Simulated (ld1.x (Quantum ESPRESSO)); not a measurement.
## radon (Rn): variants of one TM potential

Base potential:

- Element: Rn (Z = 86)
- Generator: ld1.x (Quantum ESPRESSO) 7.5
- Type: norm-conserving Troullier–Martins (Kleinman–Bylander form)
- Functional: PBE
- Relativity: scalar-relativistic
- Frozen core: [Xe] 4f14 5d10
- Valence charge: 8
- Reference configuration: 6s2 6p6
- Partial waves: 6p (bound): rc 1.60 bohr; 6d channel at 0.05 Ry: rc 1.55 bohr; 6s (bound): rc 1.45 bohr
- Local potential: the s channel
- Core correction: none

Cutoffs, loose and tight: the cutoffs (Ry, on a coarse ladder) from which the occupation-weighted sum of valence levels, in a spherical-Bessel basis at the reference potential, stays within 10 and 1 mRy of its value at 400 Ry. They do not see the model core or the augmentation charge, which bear on the density cutoff. Test errors are all-electron minus pseudo excitation energies from the reference, over the configurations 6s2 6p5; 6s2 6p4; 6s2 6p3; 6s2 6p5.5; 6s1 6p6; 6s2 6p2. A dash means not determined; rows that change the core or the reference have their own tests.

A true bound ghost makes a file unfit for plane-wave use even where its test errors are small: the radial tests pick states by their node count and pass the ghost by.

| change | outcome | cutoff, loose | cutoff, tight | bound ghosts | largest test error (meV) |
| --- | --- | --- | --- | --- | --- |
| base | generated | 90 Ry | 180 Ry | d | -116 |
| core correction a·sin(br)/r model core inside 0.60 bohr | generated | 90 Ry | 180 Ry | d | -210 |
| core correction a·sin(br)/r model core inside 0.76 bohr | generated | 90 Ry | 180 Ry | d | -209 |
| core correction a·sin(br)/r model core inside 0.96 bohr | generated | 90 Ry | 180 Ry | d | -209 |
| core correction a·sin(br)/r model core inside 1.10 bohr | generated | 90 Ry | 180 Ry | d | -209 |
| core correction a·sin(br)/r model core inside 1.26 bohr | generated | 90 Ry | 180 Ry | d | -209 |
| core correction a·sin(br)/r model core inside 1.42 bohr | generated | 90 Ry | 180 Ry | d | -208 |
| core correction a·sin(br)/r model core inside 1.58 bohr | generated | 90 Ry | 180 Ry | d | -215 |

**Question.** What comes out with this change to the base: core correction a·sin(br)/r model core inside 1.72 bohr?

**Answer.** outcome: generated; cutoff, loose: 90 Ry; cutoff, tight: 180 Ry; bound ghosts: d; largest test error (meV): -238.

Run times: 9 timed runs behind this took 1.6 to 2.2 s of wall time each (median 1.6 s), on one thread (processor not recorded).
